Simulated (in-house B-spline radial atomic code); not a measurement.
Ts⁵⁺. Computed with a B-spline radial atomic code. Model: all-electron spherical atom, spin shells full or empty, radial basis limit, no spin-orbit coupling, Breit or QED, empty-state partial waves extrapolated as (l+1/2)^-4, RPA, G0W0 and static COHSEX of the highest shell as one setting changes (uncorrelated shells keep exact exchange).

Configuration taken from the isoelectronic series.

Empty levels are discrete states of a finite basis, so the steps are uneven.

Without the two-electron picture change, core correlation of heavy ions comes too large.

Given: element Ts; charge 5; filled core Rn; hamiltonian one-electron scalar X2C; mean-field start Hartree-Fock; highest l of empty states 9; nuclear rms radius 6.1289 fm; lowest nl shells left uncorrelated 16; highest mean-field shell 7s; box radius 10.43 bohr.

Shell: 5f 7 7, 6d 5 5, 7s 1 1 (electrons up and down).

```csv
highest empty level kept (hartree),RPA correlation energy (hartree),G0W0 level (eV),G0W0 minus most complete (meV),COHSEX level (eV),linearised minus solved G0W0 (meV)
12,-0.48945,-77.587,140.6,-79.229,0.1
24,-0.52677,-77.69,37.3,-79.487,0.1
42,-0.5411,-77.716,11.9,-79.553,0.1
72,-0.54716,-77.724,3.1,-79.579,0.1
120,-0.54773,-77.726,1.7,-79.584,0.1
216,-0.54822,-77.727,0.7,-79.587,0.1
360,?,?,?,?,?
720,-0.54847,-77.727,0.1,-79.59,0.1
1440,-0.5485,-77.728,0,-79.59,0.1
3000,?,?,?,?,?
7200,-0.54851,-77.728,0,-79.591,0.1
24000,-0.54851,-77.728,0,-79.591,0.1
```

(1) What follows for highest empty level kept = 3000?

(2) What follows for highest empty level kept = 360?

Results:

(1) RPA correlation energy -0.54851 hartree; G0W0 level -77.728 eV; G0W0 minus most complete 0 meV; COHSEX level -79.59 eV; linearised minus solved G0W0 0.1 meV.

(2) RPA correlation energy -0.54841 hartree; G0W0 level -77.727 eV; G0W0 minus most complete 0.3 meV; COHSEX level -79.589 eV; linearised minus solved G0W0 0.1 meV.

Run times: 12 timed runs behind this took 0.6 to 0.8 s of wall time each (median 0.65 s), on one thread of Intel Xeon 6975P-C (Granite Rapids). The hosts were shared, so the times are rough.
